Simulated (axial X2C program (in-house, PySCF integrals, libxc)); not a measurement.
## Worked dissociation energy of RaH: CCSD(T), spin-free

Computed with an axial X2C code built on PySCF integrals. Spin-free means the one-electron spin-free X2C Hamiltonian. Basis: Ra dyall-cv3z [15s17p11d7f1g], H dyall-v3z [6s2p1d] (cores contracted in-house); Gaussian nuclei, density fitting, unrestricted open shells. Masses: Ra 226.025 u, H 1.008 u.

Molecular state: M_S = 1/2, Λ = 0 (beyond evenly filled blocks: σα).

Correlated methods: 11 electrons correlated (number of frozen shells: Ra 5 s, 4 p, 3 d, 1 f; H none), 233 virtual spin orbitals or spinors in MP2, 89 natural virtuals in coupled cluster.

- E(Ra) (2M_S = 0, M_L = 0): -24975.138946 hartree
- E(H) (2M_S = 1, M_L = 0): -0.500004 hartree
- E(RaH) at Re: -24975.697464 hartree
- ωe: 1091.9 cm⁻¹
- ωexe: 14.2 cm⁻¹

Problem. Work out De and D0.

Solution. De = -24975.138946 + (-0.500004) − (-24975.697464) = 0.05851 hartree = 1.592 eV. The zero-point energy is ωe/2 − ωexe/4 = 542 cm⁻¹ = 0.067 eV, so D0 = 1.525 eV.

The state is a single determinant with fixed occupations, the lowest that a limited PBE0 search found. Dissociation energies refer to the lowest single-determinant-based atoms at the same level and basis. CCSD and (T) use frozen natural virtuals with an MP2 correction for the truncation; (T) itself is uncorrected, so its De runs slightly low.

Each atomic determinant is the lowest at this level and need not be a pure term. Totals compare only within one Hamiltonian and basis.

The calculation behind this (2 atoms in its input) took 46 s (wall time) on one thread of AMD EPYC 7B13 (Zen 3). The host was shared with other jobs, which can slow a run.
